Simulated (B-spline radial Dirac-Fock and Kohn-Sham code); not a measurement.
# Cf³⁺ 6p1/2: cross section and angular parameters

System: the Cf³⁺ ion, configuration [Rn] 5f9; threshold 68.10 eV (orbital energy of the model). Calculated with an atomic code on a B-spline grid, using Dirac-Hartree-Slater photoionisation with a Latter tail; cross sections with all multipoles, angular parameters from the dipole term and its interference with E2.

Input of the calculation (task.json; shells as n, l, electrons):

```json
{"items": [{
  "Z": 98,
  "q": 3,
  "cfg": [[1, 0, 2], [2, 0, 2], [2, 1, 6], [3, 0, 2], [3, 1, 6], [3, 2, 10], [4, 0, 2], [4, 1, 6], [4, 2, 10], [4, 3, 14], [5, 0, 2], [5, 1, 6], [5, 2, 10], [5, 3, 9], [6, 0, 2], [6, 1, 6]],
  "A": 251,
  "rrms": 5.8435,
  "do": "xps",
  "hv": [54.3, 76.7, 136.0, 150, 277.0, 321.0, 330.0, 450.0, 529.0, 557.0, 1000, 1060.0, 1253.6, 1486.9, 1950.0, 2000, 2980.0, 3780.0, 3800.0, 4000, 4230.0, 5160.0, 5190.0, 5414.7, 8047.8, 8700.0, 9400.0, 9720.0, 10600.0, 13200.0]
}]}
```

Run with: `python xray2_run.py task.json out`

For linearly polarised light dσ/dΩ = σ/(4π) [1 + β P₂(cos θ) + (δ + γ cos²θ) sin θ cos φ], with θ from the polarisation vector and φ the angle between the beam and the projection of the electron momentum on the plane normal to the polarisation.

| hν (eV) | σ (kb) | β | γ | δ |
| --- | --- | --- | --- | --- |
| 76.7 | 1140 | 1.940 | 0.105 | -0.004 |
| 136 | 205 | 1.476 | 0.347 | -0.006 |
| 150 | 152 | 1.347 | 0.353 | -0.004 |
| 277 | 26.8 | 0.420 | 0.141 | 0.030 |
| 321 | 18.7 | 0.220 | 0.072 | 0.040 |
| 330 | 17.5 | 0.187 | 0.061 | 0.042 |
| 450 | 9.06 | -0.004 | 0.020 | 0.054 |
| 529 | 6.79 | 0.063 | 0.091 | 0.051 |
| 557 | 6.24 | 0.105 | 0.125 | 0.048 |
| 1000 | 2.94 | 0.849 | 0.594 | 0.007 |
| 1060 | 2.76 | 0.922 | 0.625 | 0.004 |
| 1253.6 | 2.28 | 1.112 | 0.682 | -0.005 |
| 1486.9 | 1.89 | 1.272 | 0.691 | -0.012 |
| 1950 | 1.37 | 1.464 | 0.618 | -0.017 |
| 2000 | 1.33 | 1.479 | 0.607 | -0.017 |
| 2980 | 0.792 | 1.641 | 0.367 | -0.018 |
| 3780 | 0.566 | 1.692 | 0.212 | -0.017 |
| 3800 | 0.562 | 1.693 | 0.209 | -0.017 |
| 4000 | 0.521 | 1.701 | 0.178 | -0.017 |
| 4230 | 0.480 | 1.708 | 0.147 | -0.017 |
| 5160 | 0.355 | 1.724 | 0.058 | -0.016 |
| 5190 | 0.352 | 1.724 | 0.056 | -0.016 |
| 5414.7 | 0.329 | 1.726 | 0.042 | -0.016 |
| 8047.8 | ? | ? | ? | ? |
| 8700 | 0.148 | 1.713 | 0.054 | -0.014 |
| 9400 | 0.129 | 1.707 | 0.088 | -0.014 |
| 9720 | 0.121 | 1.703 | 0.106 | -0.013 |
| 10600 | 0.103 | 1.694 | 0.159 | -0.013 |
| 13200 | 0.0678 | 1.666 | 0.348 | -0.010 |

Q: Give the values at Cu Kα (8047.8 eV).

A: σ = 0.170 kb, β = 1.719, γ = 0.029, δ = -0.014.
